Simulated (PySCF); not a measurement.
CBrF$_{2}$, charge +1, singlet, geometry from GFN2-xTB (a state made from the parent by changing its charge); TPSS/STO-3G in PySCF.

The PySCF input:
```python
from pyscf import gto, scf, dft

mol = gto.M(
    atom='''
F    -1.55699791   -1.01206517    0.07374414
C    -0.85015423    0.02709998    0.00640006
F    -1.49079797    1.10534875   -0.09839782
Br    0.92945966   -0.02863292    0.00524237
''',
    basis='sto-3g',
    charge=1,
    verbose=4,
    symmetry=True,
)

mf = dft.RKS(mol)
mf.xc = 'tpss'
mf.irrep_nelec = {"A'": 36, 'A"': 22}
mf.kernel()
mf.analyze()
```

The log (banner, timings and long lists left out):

```
PySCF version 2.14.0

[INPUT] verbose = 4
[INPUT] num. atoms = 4
[INPUT] num. electrons = 58
[INPUT] charge = 1
[INPUT] spin (= nelec alpha-beta = 2S) = 0
[INPUT] symmetry True subgroup None
[INPUT] Mole.unit = angstrom
[INPUT] Symbol           X                Y                Z      unit          X                Y                Z       unit  Magmom
[...]
nuclear repulsion = 252.630187097085
point group symmetry = Cs
symmetry origin: [-6.40585131e-09 -3.20292563e-09  6.08555871e-09]
symmetry axis x: [ 0.99950792 -0.03074267  0.00622977]
symmetry axis y: [-0.00371637  0.08114574  0.99669532]
symmetry axis z: [-0.03114659 -0.99622802  0.08099155]
num. orbitals of irrep A' = 22
num. orbitals of irrep A" = 11
number of shells = 17
number of NR pGTOs = 99
number of NR cGTOs = 33
basis = sto-3g
ecp = {}

******** <class 'pyscf.dft.rks_symm.SymAdaptedRKS'> ********
method = SymAdaptedRKS
initial guess = minao
damping factor = 0
level_shift factor = 0
DIIS = <class 'pyscf.scf.diis.CDIIS'>
diis_start_cycle = 1
diis_space = 8
diis_damp = 0
SCF conv_tol = 1e-09
SCF conv_tol_grad = None
SCF max_cycles = 50
direct_scf = True
direct_scf_tol = 1e-13
XC library pyscf.dft.libxc version 7.1.2
    S. Lehtola, C. Steigemann, M. J. T. Oliveira, and M. A. L. Marques,  SoftwareX 7, 1–5 (2018)
XC functionals = tpss
    J. Tao, J. P. Perdew, V. N. Staroverov, and G. E. Scuseria,  Phys. Rev. Lett. 91, 146401 (2003)
    J. P. Perdew, J. Tao, V. N. Staroverov, and G. E. Scuseria,  J. Chem. Phys. 120, 6898 (2004)
    J. Tao, J. P. Perdew, V. N. Staroverov, and G. E. Scuseria,  Phys. Rev. Lett. 91, 146401 (2003)
    J. P. Perdew, J. Tao, V. N. Staroverov, and G. E. Scuseria,  J. Chem. Phys. 120, 6898 (2004)
radial grids:
    Treutler-Ahlrichs [JCP 102, 346 (1995); DOI:10.1063/1.469408] (M4) radial grids

becke partition: Becke, JCP 88, 2547 (1988); DOI:10.1063/1.454033
pruning grids: <function nwchem_prune>
grids dens level: 3
symmetrized grids: True
atomic radii adjust function: <function treutler_atomic_radii_adjust>
small_rho_cutoff = 0
Freeze 58 electrons in irreps ["A'", 'A"']
    0 free electrons in irreps
Set gradient conv threshold to 3.16228e-05
Initial guess from minao.
tot grids = 63072
init E= -2777.7287825049
HOMO (A") = 0.21883434626791  LUMO (A') = -0.514579833406597  gap/eV = -19.95722

WARN: A' LUMO -0.514579833406597 < system HOMO 0.21883434626791

cycle= 1 E= -2778.73683105892  delta_E= -1.01  |g|= 0.354  |ddm|= 5.27
HOMO (A") = 0.0789627446955481  LUMO (A') = -0.415994083984531  gap/eV = -13.46846

WARN: A' LUMO -0.415994083984531 < system HOMO 0.0789627446955481

cycle= 2 E= -2778.19903009299  delta_E= 0.538  |g|= 0.821  |ddm|= 3.18
HOMO (A") = 0.169237333206416  LUMO (A') = -0.493580724882013  gap/eV = -18.03620

WARN: A' LUMO -0.493580724882013 < system HOMO 0.169237333206416

cycle= 3 E= -2778.50703290298  delta_E= -0.308  |g|= 0.544  |ddm|= 0.909
HOMO (A") = 0.197570361958312  LUMO (A') = -0.518676756001594  gap/eV = -19.49008

WARN: A' LUMO -0.518676756001594 < system HOMO 0.197570361958312

cycle= 4 E= -2778.60346456137  delta_E= -0.0964  |g|= 0.468  |ddm|= 0.37
HOMO (A") = 0.188381344848786  LUMO (A') = -0.514898409622497  gap/eV = -19.13722

WARN: A' LUMO -0.514898409622497 < system HOMO 0.188381344848786

cycle= 5 E= -2778.58618339775  delta_E= 0.0173  |g|= 0.478  |ddm|= 0.237
HOMO (A") = 0.185533682209904  LUMO (A') = -0.511005116243547  gap/eV = -18.95379

WARN: A' LUMO -0.511005116243547 < system HOMO 0.185533682209904

cycle= 6 E= -2778.56532690974  delta_E= 0.0209  |g|= 0.495  |ddm|= 0.278
HOMO (A") = 0.192507752022509  LUMO (A') = -0.506400521588838  gap/eV = -19.01826

WARN: A' LUMO -0.506400521588838 < system HOMO 0.192507752022509

cycle= 7 E= -2778.53286764908  delta_E= 0.0325  |g|= 0.527  |ddm|= 0.22
HOMO (A") = 0.190006636582885  LUMO (A') = -0.507668509159926  gap/eV = -18.98471

WARN: A' LUMO -0.507668509159926 < system HOMO 0.190006636582885

cycle= 8 E= -2778.54609941218  delta_E= -0.0132  |g|= 0.515  |ddm|= 0.0606
HOMO (A") = 0.210805853768384  LUMO (A') = -0.503219296820389  gap/eV = -19.42961

WARN: A' LUMO -0.503219296820389 < system HOMO 0.210805853768384

cycle= 9 E= -2778.75975749374  delta_E= -0.214  |g|= 0.328  |ddm|= 3.12
HOMO (A") = 0.201478922423108  LUMO (A') = -0.511701763987809  gap/eV = -19.40663

WARN: A' LUMO -0.511701763987809 < system HOMO 0.201478922423108

cycle= 10 E= -2778.77798404813  delta_E= -0.0182  |g|= 0.285  |ddm|= 0.105
HOMO (A") = 0.170308035540119  LUMO (A') = -0.495950484970511  gap/eV = -18.12982

WARN: A' LUMO -0.495950484970511 < system HOMO 0.170308035540119

cycle= 11 E= -2778.5083623629  delta_E= 0.27  |g|= 0.548  |ddm|= 3.12
HOMO (A") = 0.171202378391783  LUMO (A') = -0.496842330471366  gap/eV = -18.17842

WARN: A' LUMO -0.496842330471366 < system HOMO 0.171202378391783

cycle= 12 E= -2778.51045959457  delta_E= -0.0021  |g|= 0.546  |ddm|= 0.0181
HOMO (A") = 0.171946447104319  LUMO (A') = -0.494333828510541  gap/eV = -18.13041

WARN: A' LUMO -0.494333828510541 < system HOMO 0.171946447104319

cycle= 13 E= -2778.505799161  delta_E= 0.00466  |g|= 0.552  |ddm|= 0.039
HOMO (A") = 0.161215545718003  LUMO (A') = -0.486180238395834  gap/eV = -17.61654

WARN: A' LUMO -0.486180238395834 < system HOMO 0.161215545718003

cycle= 14 E= -2778.47756358468  delta_E= 0.0282  |g|= 0.574  |ddm|= 0.102
HOMO (A") = 0.162185406711014  LUMO (A') = -0.487435849357033  gap/eV = -17.67709

WARN: A' LUMO -0.487435849357033 < system HOMO 0.162185406711014

cycle= 15 E= -2778.47971687943  delta_E= -0.00215  |g|= 0.573  |ddm|= 0.0122
HOMO (A") = 0.161360848230906  LUMO (A') = -0.487074252309079  gap/eV = -17.64482

WARN: A' LUMO -0.487074252309079 < system HOMO 0.161360848230906

cycle= 16 E= -2778.47885326796  delta_E= 0.000864  |g|= 0.573  |ddm|= 0.0102
HOMO (A") = 0.16206358570971  LUMO (A') = -0.48673403912098  gap/eV = -17.65468

WARN: A' LUMO -0.48673403912098 < system HOMO 0.16206358570971

[...]
HOMO (A") = 0.191348017301916  LUMO (A') = -0.517815128795005  gap/eV = -19.29731

WARN: A' LUMO -0.517815128795005 < system HOMO 0.191348017301916

cycle= 29 E= -2778.58566931234  delta_E= -0.0793  |g|= 0.483  |ddm|= 0.306
HOMO (A") = 0.190982355544878  LUMO (A') = -0.517384453177869  gap/eV = -19.27564

WARN: A' LUMO -0.517384453177869 < system HOMO 0.190982355544878

cycle= 30 E= -2778.58303494021  delta_E= 0.00263  |g|= 0.485  |ddm|= 0.0605
HOMO (A") = 0.180461615823297  LUMO (A') = -0.498858907648399  gap/eV = -18.48525

WARN: A' LUMO -0.498858907648399 < system HOMO 0.180461615823297

cycle= 31 E= -2778.49933625532  delta_E= 0.0837  |g|= 0.563  |ddm|= 0.298
HOMO (A") = 0.177232143219858  LUMO (A') = -0.497403105784934  gap/eV = -18.35776

WARN: A' LUMO -0.497403105784934 < system HOMO 0.177232143219858

cycle= 32 E= -2778.49646089321  delta_E= 0.00288  |g|= 0.565  |ddm|= 0.0692
HOMO (A") = 0.335240369411827  LUMO (A') = -0.361446460541511  gap/eV = -18.95781

WARN: A' LUMO -0.361446460541511 < system HOMO 0.335240369411827

cycle= 33 E= -2778.42348586518  delta_E= 0.073  |g|= 0.723  |ddm|=  3.2
HOMO (A") = 0.246698373137594  LUMO (A') = -0.478107077349204  gap/eV = -19.72296

WARN: A' LUMO -0.478107077349204 < system HOMO 0.246698373137594

cycle= 34 E= -2778.68613694364  delta_E= -0.263  |g|= 0.438  |ddm|= 0.823
HOMO (A") = 0.202726718653022  LUMO (A') = -0.521689190198712  gap/eV = -19.71236

WARN: A' LUMO -0.521689190198712 < system HOMO 0.202726718653022

cycle= 35 E= -2778.59843230746  delta_E= 0.0877  |g|= 0.481  |ddm|= 3.13
HOMO (A") = 0.199513201423126  LUMO (A') = -0.519569780880278  gap/eV = -19.56724

WARN: A' LUMO -0.519569780880278 < system HOMO 0.199513201423126

cycle= 36 E= -2778.59667910239  delta_E= 0.00175  |g|= 0.489  |ddm|= 0.596
HOMO (A") = 0.191700752748839  LUMO (A') = -0.517535420847092  gap/eV = -19.29930

WARN: A' LUMO -0.517535420847092 < system HOMO 0.191700752748839

cycle= 37 E= -2778.62222362858  delta_E= -0.0255  |g|= 0.485  |ddm|= 1.31
HOMO (A") = 0.194282386841971  LUMO (A') = -0.513397472414895  gap/eV = -19.25695

WARN: A' LUMO -0.513397472414895 < system HOMO 0.194282386841971

cycle= 38 E= -2778.5622499963  delta_E= 0.06  |g|= 0.514  |ddm|= 1.15
HOMO (A") = 0.214847681331273  LUMO (A') = -0.52100545160698  gap/eV = -20.02358

WARN: A' LUMO -0.52100545160698 < system HOMO 0.214847681331273

cycle= 39 E= -2778.58641847029  delta_E= -0.0242  |g|= 0.514  |ddm|= 0.183
HOMO (A") = 0.194383206954107  LUMO (A') = -0.513706498639384  gap/eV = -19.26810

WARN: A' LUMO -0.513706498639384 < system HOMO 0.194383206954107

cycle= 40 E= -2778.56273874381  delta_E= 0.0237  |g|= 0.515  |ddm|= 0.187
HOMO (A") = 0.199047248368509  LUMO (A') = -0.51581737796441  gap/eV = -19.45246

WARN: A' LUMO -0.51581737796441 < system HOMO 0.199047248368509

cycle= 41 E= -2778.58704056832  delta_E= -0.0243  |g|= 0.496  |ddm|= 0.145
HOMO (A") = 0.211634217019586  LUMO (A') = -0.519041601550563  gap/eV = -19.88270

WARN: A' LUMO -0.519041601550563 < system HOMO 0.211634217019586

cycle= 42 E= -2778.79417856566  delta_E= -0.207  |g|= 0.241  |ddm|= 2.99
HOMO (A") = 0.194351617800389  LUMO (A') = -0.51383832162017  gap/eV = -19.27083

WARN: A' LUMO -0.51383832162017 < system HOMO 0.194351617800389

cycle= 43 E= -2778.57437159828  delta_E= 0.22  |g|= 0.505  |ddm|= 3.11
HOMO (A") = 0.193664577998425  LUMO (A') = -0.511158456184675  gap/eV = -19.17921

WARN: A' LUMO -0.511158456184675 < system HOMO 0.193664577998425

cycle= 44 E= -2778.56066503367  delta_E= 0.0137  |g|= 0.514  |ddm|= 0.0849
HOMO (A") = 0.196428499563859  LUMO (A') = -0.513129205708279  gap/eV = -19.30805

WARN: A' LUMO -0.513129205708279 < system HOMO 0.196428499563859

cycle= 45 E= -2778.57073314585  delta_E= -0.0101  |g|= 0.507  |ddm|= 0.0524
HOMO (A") = 0.192473101174212  LUMO (A') = -0.51147811658851  gap/eV = -19.15549

WARN: A' LUMO -0.51147811658851 < system HOMO 0.192473101174212

cycle= 46 E= -2778.54948196  delta_E= 0.0213  |g|= 0.53  |ddm|= 0.158
HOMO (A") = 0.197436149865132  LUMO (A') = -0.519004103627513  gap/eV = -19.49533

WARN: A' LUMO -0.519004103627513 < system HOMO 0.197436149865132

cycle= 47 E= -2778.74840491355  delta_E= -0.199  |g|= 0.352  |ddm|= 1.31
HOMO (A") = 0.199113994095314  LUMO (A') = -0.521387998701743  gap/eV = -19.60586

WARN: A' LUMO -0.521387998701743 < system HOMO 0.199113994095314

cycle= 48 E= -2778.65852876281  delta_E= 0.0899  |g|= 0.449  |ddm|= 2.32
HOMO (A") = 0.200068890992194  LUMO (A') = -0.522712169104221  gap/eV = -19.66787

WARN: A' LUMO -0.522712169104221 < system HOMO 0.200068890992194

cycle= 49 E= -2778.68959944031  delta_E= -0.0311  |g|= 0.424  |ddm|= 0.241
HOMO (A") = 0.200086246553152  LUMO (A') = -0.523418265874832  gap/eV = -19.68756

WARN: A' HOMO -0.524106509587705 > system LUMO -0.523418265874832

WARN: A' LUMO -0.523418265874832 < system HOMO 0.200086246553152

cycle= 50 E= -2778.62234568255  delta_E= 0.0673  |g|= 0.462  |ddm|=  1.5
SCF not converged.
SCF energy = -2778.62234568255
**** SCF Summaries ****
Total Energy =                       -2778.622345682552805
Nuclear Repulsion Energy =             252.630187097084558
One-electron Energy =                -4365.552110165745034
Two-electron Energy =                 1334.299577386107330
Two-electron Coulomb Energy =         1452.494542921811444
DFT Exchange-Correlation Energy =     -118.194965535704057
HOMO-LUMO gap [eV] =                   -19.687560574889769
Wave-function symmetry = A'
occupancy for each irrep:     A'   A"
                              18   11
**** MO energy ****
[...]
 ** Mulliken pop on meta-lowdin orthogonal AOs  **
 ** Mulliken pop  **
[...]
 ** Mulliken atomic charges  **
charge of    0F =     -0.12288
charge of    1C =     -0.28849
charge of    2F =     -0.12288
charge of    3Br =      1.53425

WARN: System has nonzero charge 1; the dipole moment is origin-dependent.
Location of origin: [0. 0. 0.]

Dipole moment(X, Y, Z, Debye):  8.26568, -0.25825,  0.00216
```

The run did not converge; its last values are not results.
